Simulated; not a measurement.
Results of a calculation; reference values are marked as such.
Species: neutral silver. Configuration: [Kr] 4d9 5s1 5p1 (not the ground configuration).

Level of theory: scalar-relativistic Kohn-Sham, LDA (Slater exchange, VWN5 correlation), spin-unpolarised, spherical densities, finite nucleus; Fermi nuclear charge, rms radius 4.5454 fm (a radial shooting solver on a logarithmic mesh with Libxc functionals).

Energy parts (eV):
part                       energy
total                 -144512.303
kinetic                150085.688
electron-nucleus      -349176.614
Hartree                 58493.003
exchange-correlation    -3914.380

Orbitals (lengths in bohr, moments of r in powers of bohr; r(max) is where P^2 peaks):
[
 {"orbital": "1s", "occ.": "2", "eigenvalue (eV)": "-25303.80", "<1/r>": "49.38", "r(max)": "0.02018"},
 {"orbital": "2s", "occ.": "2", "eigenvalue (eV)": "-3731.952", "<1/r>": "11.22", "r(max)": "0.1141"},
 {"orbital": "2p", "occ.": "6", "eigenvalue (eV)": "-3350.429", "<1/r>": "10.84", "r(max)": "0.09116"},
 {"orbital": "3s", "occ.": "2", "eigenvalue (eV)": "-688.7468", "<1/r>": "3.938", "r(max)": "0.3330"},
 {"orbital": "3p", "occ.": "6", "eigenvalue (eV)": "-563.4168", "<1/r>": "3.754", "r(max)": "0.3260"},
 {"orbital": "3d", "occ.": "10", "eigenvalue (eV)": "-365.1157", "<1/r>": "3.529", "r(max)": "0.2734"},
 {"orbital": "4s", "occ.": "2", "eigenvalue (eV)": "-100.9838", "<1/r>": "1.522", "r(max)": "0.8207"},
 {"orbital": "4p", "occ.": "6", "eigenvalue (eV)": "-64.4307", "<1/r>": "1.368", "r(max)": "0.8740"},
 {"orbital": "4d", "occ.": "9", "eigenvalue (eV)": "-12.6582", "<1/r>": "1.008", "r(max)": "1.026"},
 {"orbital": "5s", "occ.": "1", "eigenvalue (eV)": "-7.0281", "<1/r>": "0.4505", "r(max)": "2.344"},
 {"orbital": "5p", "occ.": "1", "eigenvalue (eV)": "-2.2584", "<1/r>": "0.3102", "r(max)": "3.174"}
]

The highest occupied level is 5p at -2.258 eV. The density falls to 0.001 e/bohr^3 at r = 4.67 bohr. Summed over all electrons, <r^2> = 60.95 bohr^2, which gives a Langevin (diamagnetic) susceptibility term of -48.3 x 10^-6 cm^3/mol. The electron density at the nucleus is 1.487e+05 e/bohr^3 (large components only).

Timing: the calculation behind this took 0.15 s of wall time on one thread (processor not recorded).
